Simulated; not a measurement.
Reactions of `[Cl][InH][SeH]`.

Gas-phase electronic energies from the program, PBE0-D4/def2-TZVP geometries. CBS: MP2 limit from def2 TZ/QZ plus the TZ coupled-cluster correction, frozen cores. This one scheme is used for every species. Functionals use def2-TZVPP. Elements past krypton have def2 core potentials. For I, In, Se outer-core shells are correlated without core-valence functions, which leaves a few kJ/mol of doubt a bond. Scalar relativity is left out up to krypton. One conformer a species, not always the lowest. Close contacts that the SMILES don't draw, and that count in the energies: Se···B 2.25 Å in `B[SiH](F)[SeH]`.

```
                                                                     reaction  r2SCAN-D4 (kJ/mol)  ωB97X-V (kJ/mol)  PBE-D4 (kJ/mol)
                      `[Cl][InH][SeH]` + propene → `[SeH][InH2]` + `C=C(C)Cl`                 165               166              156
                            `[Cl][InH][SeH]` + CH₃OH → `C[O][InH][Cl]` + H₂Se                  82                79               82
                     `[Cl][InH][SeH]` + `C#CSC` → `CSC#C[SeH]` + `[Cl][InH2]`                 138               140              131
          `[Cl][InH][SeH]` + `B[SiH](F)F` → `[F][InH][Cl]` + `B[SiH](F)[SeH]`                  92               111               70
                                `[Cl][InH][SeH]` + HI → `[Cl][InH][I]` + H₂Se                 -31               -33              -28
`[Cl][InH][SeH]` + `CB([SeH])[SeH]` → `[SeH]B([SeH])[SeH]` + `[CH3][InH][Cl]`                  79                78               73
                           `[Cl][InH][SeH]` + `BN` → `NB[SeH]` + `[Cl][InH2]`                  50                50               49
                   `[Cl][InH][SeH]` + `C#CC=C` → `C=CC#C[SeH]` + `[Cl][InH2]`                 146               146              139
  `[Cl][InH][SeH]` + `CO[Si](C)(N)F` → `[NH2][InH][Cl]` + `CO[Si](C)(F)[SeH]`                 108               106              100
`[Cl][InH][SeH]` + `CCO[Si](C)(F)Cl` → `CC[O][InH][Cl]` + `C[Si](F)(Cl)[SeH]`                 138               139              126
```

**Question.** Give the CCSD(T)/CBS values in the same order. (Best estimate.)

**Answer.** Computed: 173, 82, 153, 116, -34, 74, 56, 159, 104, 136 kJ/mol.

Largest T1 diagnostic: 0.016, for `C[O][InH][Cl]`.

Wall-clock times of runs on species here (2 to 15 atoms): PBE-D4/def2-TZVPP single point (28 runs), 0.4 to 8.6 s each on 2 to 4 threads, plus one NVIDIA H100 GPU for 3 of the runs; r2SCAN-D4/def2-TZVPP single point (28 runs), 0.8 to 11 s each on 2 to 4 threads, plus one NVIDIA H100 GPU for 3 of the runs; PBE0-D4/def2-TZVP relaxation (28 runs), 2 to 83 s each on 2 to 4 threads, plus one NVIDIA H100 GPU for 4 of the runs; PBE0-D4/def2-TZVP vibrational analysis (22 runs), 3.6 s to 5.4 min each on 2 to 4 threads. They ran on various AMD EPYC, Arm Neoverse and Intel Xeon processors (where recorded). Some hosts and some GPUs were shared, and the program was a development build.
